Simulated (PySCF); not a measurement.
Values are calculated unless marked as measured or tabulated.
**CH8GeNOSi**

CH8GeNOSi is a small molecule (built as: Ge site whose three back bonds go to NHSiH3, CH3, OH), neutral, doublet. The structure, one conformer, was relaxed in the gas phase by PBE0-D3(BJ)/def2-SVP. No frequency run checks that it is a minimum.

SMILES: [CH3][Ge]([OH])[NH][SiH3]

```xyz
13

Ge   -0.810   -0.437   -0.814
N     0.712   -0.906    0.124
Si    2.091    0.146    0.307
C    -2.354   -0.243    0.380
O    -0.428    1.252   -1.291
H     0.854   -1.891    0.326
H     2.652    0.623   -1.001
H     3.159   -0.642    0.997
H     1.769    1.356    1.120
H    -3.236    0.076   -0.191
H    -2.567   -1.191    0.892
H    -2.094    0.529    1.121
H     0.263    1.310   -1.961
```
(Å; atoms numbered from 1)

EPR values by unrestricted B3LYP, IGLO-III on C N O Si, def2-TZVP-core on Ge, pcH-1 on H (-core: s and p functions uncontracted, three tight s functions added).

**Question.** Predict g and the largest hyperfine couplings. Where does the spin sit?

**Answer.** g = 1.9955, 2.0024, 2.0061. The spin sits on Ge1 (67 %, bonded to 1 C + 1 N + 1 O) by Mulliken populations.
| atom | isotope | isotropic (MHz) | dipolar, principal values (MHz) |
| --- | --- | --- | --- |
| Ge1 | 73Ge | -263.2 | -50.0, 24.4, 25.5 |
| C4 | 13C | 109.1 | -14.0, -13.4, 27.4 |
| H12 | 1H | 33.3 | -7.4, 0.1, 7.3 |
| O5 | 17O | -4.7 | -30.4, 14.7, 15.6 |
| N2 | 14N | 20.7 | -6.8, -6.7, 13.6 |
| H10 | 1H | -10.3 | -7.6, -2.2, 9.8 |

**Question.** How do the isotropic couplings move with BHandHLYP?

**Answer.** Ge1 -263.2 to -283.0 MHz, C4 109.1 to 110.7 MHz, H12 33.3 to 32.7 MHz, O5 -4.7 to -8.2 MHz.

Hyperfine couplings lack scalar relativity, which matters from Cu on.

Cost: of two timed runs behind this (inputs of 13 atoms), the shorter took 94 s of wall time and the longer 99 s, on one thread of Intel Xeon 6975P-C. The hosts were shared, so the times are rough.
